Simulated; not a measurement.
Consider the germylene formation by 1,1-elimination: `C#C[O][GeH2][CH3]` → `C#CO` + `[CH3][GeH]`.

Computed with an electronic-structure code on PBE0-D4/def2-TZVP structures; ΔE is electronic, products minus reactants. CBS: MP2 limit from def2 TZ/QZ plus the TZ coupled-cluster correction, frozen cores. This one scheme is used for every species. Functionals use def2-TZVPP. B3LYP here is the variant with VWN-RPA as its local correlation; programs differ in this. For Ge outer-core shells are correlated without core-valence functions, which leaves a few kJ/mol of doubt a bond. Scalar relativity is left out up to krypton. Each species was taken in one conformer, which may not be the lowest.

`C#C[O][GeH2][CH3]`:

```xyz
11

C    -2.088    0.497   -1.608
C    -1.142   -0.220   -1.420
O    -0.135   -0.993   -1.219
Ge    1.208   -0.361   -0.141
C     0.399    0.102    1.553
H    -2.933    1.112   -1.799
H     2.159   -1.562   -0.101
H     1.805    0.841   -0.887
H    -0.412    0.810    1.379
H    -0.001   -0.789    2.035
H     1.139    0.563    2.209
```

`C#CO`:

Cartesian coordinates in Å:
```
C -1.094 0.191 0.073
C 0.045 -0.144 -0.089
O 1.256 -0.568 -0.304
H -2.102 0.493 0.219
H 1.895 0.029 0.101
```

`[CH3][GeH]`:

Z-matrix (Å, degrees):
```
C
Ge 1 1.989
H 1 1.095 2 109.6
H 1 1.096 2 109.2 3 -116.0
H 1 1.090 2 112.8 3 122.2
H 2 1.601 1 93.1 3 57.3
```

```tsv
level	ΔE (kJ/mol)	difference from CCSD(T)/CBS
PBE-D4	207.5	-8.9
r2SCAN-D4	230.3	13.9
PBE0-D4	218.6	2.2
B3LYP-D4	204.2	-12.2
ωB97X-V	225.9	9.5
ωB97M-V	209.4	-7.0
B2PLYP	212.0	-4.4
PBE	199.0	-17.4
r2SCAN	227.8	11.4
PBE0	211.0	-5.4
B3LYP	190.8	-25.6
HF/def2-TZVPP	204.4	-12.0
MP2/def2-TZVPP	242.3	25.9
SCS-MP2/def2-TZVPP	230.6	14.2
CCSD/def2-TZVPP	220.3	3.9
CCSD(T)/def2-TZVPP	224.9	8.5
HF/def2-QZVPP	204.1	-12.3
MP2/def2-QZVPP	237.2	20.8
SCS-MP2/def2-QZVPP	226.6	10.2
HF/CBS(def2)	204.0	-12.4
MP2/CBS(def2)	233.7	17.3
CCSD/CBS(def2)	211.8	-4.6
CCSD(T)/CBS	216.4	0
```

Largest T1 diagnostic among the species: 0.013.

From PBE to PBE0 (25 % exact exchange), in def2-TZVPP and without D4, ΔE moves by +12.0 kJ/mol. In def2-TZVPP, CCSD(T) changes the Hartree–Fock value by +20.5 kJ/mol (the triples alone add +4.6 kJ/mol) and MP2 changes it by +37.9 kJ/mol. The D4 term adds +13.4 kJ/mol with B3LYP and +7.6 kJ/mol with PBE0; it sums over pairs of atoms, weighted by their polarisabilities, and B3LYP, whose exchange is more repulsive, gets the larger term.

CCSD(T)/CBS has its own doubt, a few kJ/mol and more with outer-core shells, so smaller differences from it don't rank the levels.

Wall times of runs on species here (5 to 11 atoms): PBE0-D4/def2-TZVPP single point (3 runs), 0.45 to 2.8 s each on 2 to 4 threads; B3LYP-D4/def2-TZVPP single point (3 runs), 0.65 to 4.4 s each on 2 to 4 threads; B97M-V/def2-TZVPP single point (2 runs), 1.4 to 8 s each on 2 to 4 threads; PBE0-D4/def2-TZVP relaxation (3 runs), 3.5 to 26 s each on 2 to 4 threads; CCSD(T)/def2-TZVPP single point (3 runs), 2.7 s to 4 min each on 2 to 4 threads; MP2/def2-QZVPP single point, 25 s on 4 threads. They ran on AMD EPYC 7R13 or Arm Neoverse V2. The hosts were shared with other jobs. The program was a development build.
